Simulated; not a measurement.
Values are calculated unless marked as measured or tabulated.
Ru+, 43 electrons, occupied as [Ar] 3d10 4s2 4p5 4d7 5p1 (not the ground configuration). Code: a radial shooting solver on a logarithmic mesh with Libxc functionals. Model: scalar-relativistic Kohn-Sham, PBEsol, spin-polarised, spherical densities, finite nucleus; open shells are filled with parallel spins first (spin-orbit coupling, left out, can overturn this in heavy ions); Fermi nuclear charge, rms radius 4.4809 fm.

Unscreened Slater integrals over Kohn-Sham orbitals (eV). They are taken over the spin-up orbitals.

F0(5p,5p): 6.9402
F2(5p,5p): 3.7258
F0(5p,4d): 8.6521
F2(5p,4d): 2.5076
G1(5p,4d): 1.1113
G3(5p,4d): 0.90294
F0(5p,4p): 8.9058
F2(5p,4p): 1.8211
G0(5p,4p): 0.35386
G2(5p,4p): 0.44926
F0(5p,4s): 8.9704
G1(5p,4s): 0.49405
F0(4d,4d): 16.386
F2(4d,4d): 8.1410
F4(4d,4d): 5.3040
F0(4d,4p): 18.613
F2(4d,4p): 9.0679
G1(4d,4p): 11.314
G3(4d,4p): 6.8966
F0(4d,4s): 19.211
G2(4d,4s): 8.1878
F0(4p,4p): 21.990
F2(4p,4p): 11.547
F0(4p,4s): 22.992
G1(4p,4s): 15.595
F0(4s,4s): 24.162

Derived for the open shells (J is the average intra-shell exchange parameter used in DFT+U). 4p: J = F2/5 = 2.309 eV. 4d: Racah B = F2/49 - 5 F4/441 = 0.1060 eV, C = 35 F4/441 = 0.4210 eV, C/B = 3.97, F4/F2 = 0.652, J = (F2 + F4)/14 = 0.9604 eV. 5p: J = F2/5 = 0.7452 eV.

The calculation behind this needed 0.25 s of wall time on one thread (processor not recorded).
